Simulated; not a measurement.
Th+, configuration [Rn] 6d1 7s2. All-electron calculation, scalar-relativistic Kohn-Sham, PBE, spin-polarised, spherical densities, point nucleus; open shells are filled with parallel spins first (spin-orbit coupling, left out, can overturn this in heavy ions). Program: a radial shooting solver on a logarithmic mesh with Libxc functionals.

X-ray form factor f0, the Fourier transform of the density (f0(0) = 89):

sin(theta)/lambda (1/angstrom)  f0 (electrons)
0.05                                    87.454
0.1                                     83.713
0.15                                    79.286
0.2                                     74.942
0.25                                    70.840
0.3                                     66.996
0.4                                     60.136
0.5                                     54.271
0.6                                     49.158
0.8                                     40.744
1                                       34.351
1.25                                    28.210
1.5                                     23.382
2                                       17.051

The calculation behind this needed 0.34 s of wall time on one thread (processor not recorded).
